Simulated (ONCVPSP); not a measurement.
**Building the ONCV potential for Ra (Z = 88) (PBE, scalar-relativistic).**

- Element: Ra
- Generator: ONCVPSP 4.0.1
- Type: optimised norm-conserving Vanderbilt (ONCV)
- Functional: PBE
- Relativity: scalar-relativistic
- Frozen core: [Xe] 4f14 5d10
- Valence charge: 10
- Reference configuration: 6s2 6p6 7s1.5 (charge +0.5)
- Partial waves: 6s+7s: rc 3.05 bohr, ncon 4, nbas 7, qcut 4.9 1/bohr, 3 projectors, debl 3.6 Ha; 6p: rc 2.55 bohr, ncon 5, nbas 10, qcut 5.8 1/bohr, 2 projectors, debl 3 Ha; d scattering state at 0.02 Ha: rc 3.05 bohr, ncon 4, nbas 9, qcut 3.3 1/bohr, 2 projectors, debl 0.5 Ha
- Local potential: polynomial inside 1.60 bohr (lpopt 5, dvloc0 2 Ha)
- Core correction: Teter function, parameters optimised by the program

In the d channel the program set the typed energies aside and used 0.050, 0.550 Ha.

All-electron outer shells of the reference configuration (PBE, scalar-relativistic, ld1.x):

| shell | level (eV) | outermost node (bohr) | outermost maximum (bohr) |
| --- | --- | --- | --- |
| 6s | -37.68 | 0.86 | 1.53 |
| 6p | -19.26 | 0.98 | 1.84 |
| 7s | -5.42 | 1.99 | 3.95 |

(1) Estimate the cutoffs (Ha) at which the residual kinetic energy of the hardest occupied pseudo-wave falls to 1 and 0.1 mHa per electron.

(2) Does the potential have ghost states?

(3) Which valence shell sets the plane-wave cutoff?

(4) Tests: 6s2 6p6 7s2; 6s2 6p6 7s1; 6s2 6p6 7s0; 6s2 6p5 7s2. Which has the largest error in its energy relative to the reference configuration, and how large is it?

## Answers

(1) 11 Ha and 13 Ha.

(2) No bound ghost flagged; GHOST(+) flagged for s at 83.8 eV, p at 136.7 eV.

(3) 6p: 11 Ha for 1 mHa per electron, against 6 Ha for 6s.

(4) 6s2 6p5 7s2, with -18 meV (all-electron minus pseudo) on +18.63 eV.

Run time: the ONCVPSP run behind this took 6.5 s on one thread (processor not recorded).
